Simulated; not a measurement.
Relaxations of different proposals for one formula. FH5O2Si2, drawn as O[Si](O)(F)[SiH3]. Multiplicity 1 throughout.

Start A:

```xyz
10

O     -0.1587    -1.3283     1.5515
Si     0.3867    -0.6239     0.0838
O      0.0643    -1.6895    -1.2231
F      2.0468    -0.3453     0.1810
Si    -0.6671     1.3178    -0.2537
H      0.0665    -0.6632     2.2499
H      0.9534    -1.8910    -1.6100
H     -1.4109     1.2559    -1.5204
H      0.3206     2.4054    -0.3139
H     -1.6017     1.5621     0.8548
```
Charge 0, spin multiplicity 1.

Level of theory: PBE0/def2-TZVP, restricted.

```csv
,start,first stationary point,final structure,"point group; torsions H6-O1-Si2-Si5, Si5-Si2-O3-H7, F4-Si2-Si5-H8 (°)",ΔE (kcal/mol)
A,"torsions set: H6-O1-Si2-Si5 = -60 deg, Si5-Si2-O3-H7 = 120 deg, F4-Si2-Si5-H8 = 120 deg",minimum,same bonds,"C1; -82, -162, -179",0.0
B,force-field geometry of the drawing,"first-order saddle (Cs; mode on H; against the end: another conformation, F–Si–O–H torsions 172° against 38/79°)",same bonds,"C1; -82, -162, 60",0.0
C,"torsions set: H6-O1-Si2-Si5 = 60 deg, Si5-Si2-O3-H7 = 180 deg, F4-Si2-Si5-H8 = -120 deg",minimum,same bonds,"C1; 66, 175, -174",0.7
D,"torsions set: H6-O1-Si2-Si5 = -120 deg, Si5-Si2-O3-H7 = 180 deg, F4-Si2-Si5-H8 = 120 deg",minimum,same bonds,"C1; -82, -162, 60",0.0
E,"torsions set: H6-O1-Si2-Si5 = 180 deg, Si5-Si2-O3-H7 = 60 deg, F4-Si2-Si5-H8 = -120 deg",minimum,same bonds,"C1; 162, 82, 180",0.0
F,"torsions set: H6-O1-Si2-Si5 = -120 deg, Si5-Si2-O3-H7 = -120 deg, F4-Si2-Si5-H8 = -60 deg",minimum,same bonds,"C1; -82, -162, -60",0.0
```

A symmetric start tends to keep its symmetry and may stop on a saddle point; such points were followed down their imaginary modes. ΔE is the electronic energy of the final structure above the lowest one found. Bonds are judged by distance (1.2 times the sum of covalent radii, 1.32 for bridging hydrogen, 1.5 where pieces are held stiffly; atoms across a flat four-ring of two O, N, S or halogen bridges, and doubly bridged s-block atoms, are not joined). These are local relaxations, not a global search.
